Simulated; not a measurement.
C₃H₁₂AsGa, triplet, at the geometry of the source list (a higher spin typed on purpose: for a closed-shell molecule this is an excited state); the program with CAM-B3LYP/3-21G.

Input for the program:
Input:
```yaml
crystal:
  periodic: [false, false, false]
  atoms:
    - {symbol: Ga, position_ang: [-0.54990000, 0.39840000, 0.51300000]}
    - {symbol: C, position_ang: [0.12500000, 2.23830000, -0.06980000]}
    - {symbol: H, position_ang: [0.98540000, 2.14620000, -0.74050000]}
    - {symbol: H, position_ang: [0.44240000, 2.84140000, 0.78660000]}
    - {symbol: H, position_ang: [-0.64780000, 2.80210000, -0.60220000]}
    - {symbol: C, position_ang: [0.22780000, -0.49340000, 2.18020000]}
    - {symbol: H, position_ang: [0.59520000, 0.24510000, 2.89970000]}
    - {symbol: H, position_ang: [1.06950000, -1.14340000, 1.91950000]}
    - {symbol: H, position_ang: [-0.51690000, -1.11110000, 2.69180000]}
    - {symbol: C, position_ang: [-2.14280000, -0.44760000, -0.45040000]}
    - {symbol: H, position_ang: [-2.88170000, 0.30630000, -0.74000000]}
    - {symbol: H, position_ang: [-2.65240000, -1.18480000, 0.17830000]}
    - {symbol: H, position_ang: [-1.82330000, -0.95790000, -1.36510000]}
    - {symbol: As, position_ang: [1.53560000, -1.08990000, -1.39220000]}
    - {symbol: H, position_ang: [2.21200000, -0.51120000, -2.59660000]}
    - {symbol: H, position_ang: [1.19220000, -2.30060000, -2.20100000]}
    - {symbol: H, position_ang: [2.82980000, -1.73790000, -1.01120000]}
basis:
  gaussian:
    orbitals: 3-21G.json
hamiltonian:
  xc: cam_b3lyp
magnetization: {spin_polarized: true, initial_magnetization: 2}
```
The basis file holds 3-21G in the JSON format of the Basis Set Exchange.

Output, abridged:

```
Functional definition: CAM-B3LYP
1019 factors; integrals over basis functions are off by at most 9.3e-4 eV
400 factors; integrals over basis functions are off by at most 4.9e-6 eV
mean field evaluation 1: about -115942.8552 eV, gradient 4.6e1 eV
mean field evaluation 2: about -115915.5585 eV, gradient 7.4e1 eV
mean field evaluation 4: about -115951.0342 eV, gradient 2.3e1 eV
mean field evaluation 8: about -115956.6270 eV, gradient 3.1e0 eV
mean field evaluation 16: about -115957.7022 eV, gradient 1.6e-1 eV
mean field evaluation 32: about -115957.7060 eV, gradient 6.8e-2 eV
mean field evaluation 64: about -115957.2888 eV, gradient 7.5e0 eV
mean field -115957.70806264 eV, -4261.3671723445 hartree, gradient 6.3e-6 eV, S^2 2.015404; 8 other end points of the search recorded, 0 dependent functions left out
reference -115957.70821330 eV, -4261.3671778811 hartree; 48, 46 occupied and 49, 51 virtual orbitals, 1019 factors
Total energy: -115957.70821330 eV, -4261.3671778811 hartree
```
